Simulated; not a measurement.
Someone proposes this structure and relaxes it. Li3O2, start arrangement: linear chain, atoms in the order O-Li-Li-O-Li.

```xyz
5

O      0.0000     0.0000    -4.1026
Li     0.0000     0.0000    -2.0513
Li     0.0000     0.0000     0.0000
O      0.0000     0.0000     2.0513
Li     0.0000     0.0000     4.1026
```
Charge 0, spin multiplicity 2.

**Question.** Describe the outcome of relaxing it with B3LYP (VWN5)-D3(BJ)/def2-TZVP, unrestricted.

**Answer.** After 32 energy evaluations the energy has fallen by 143.2 kcal/mol and the atoms rearrange to a network that is planar, 5 bonds (1 Li with 1 neighbour, 2 Li with 2 neighbours, 1 O with 2 neighbours, 1 O with 3 neighbours). Against the start: No longer counted as bonds: Li2–Li3 (2.05 → 2.15 Å). Newly counted as bonds: O1–Li3 (4.10 → 1.86 Å), Li2–O4 (4.10 → 1.75 Å). The end point (C2v): minimum.

Final geometry:
```xyz
5

O      0.6539     0.0000    -1.9855
Li    -0.8406     0.0000    -0.8831
Li     1.2010     0.0000    -0.2108
O     -0.2528     0.0000     0.7678
Li    -0.7615     0.0000     2.3115
```

Another start of this set ends 8.48 kcal/mol lower at this level (three-dimensional, 6 bonds (3 Li with 2 neighbours, 2 O with 3 neighbours); D3h). At the end point <S²> = 0.75. The run left the line of its start without a push: numerical noise or an electronic solution of lower symmetry bent it. The multiplicity was held at 2; other spin states were not compared, and one may lie lower. Bonds are judged by distance (1.2 times the sum of covalent radii, 1.32 for bridging hydrogen, 1.5 where pieces are held stiffly; atoms across a flat four-ring of two O, N, S or halogen bridges, and doubly bridged s-block atoms, are not joined).
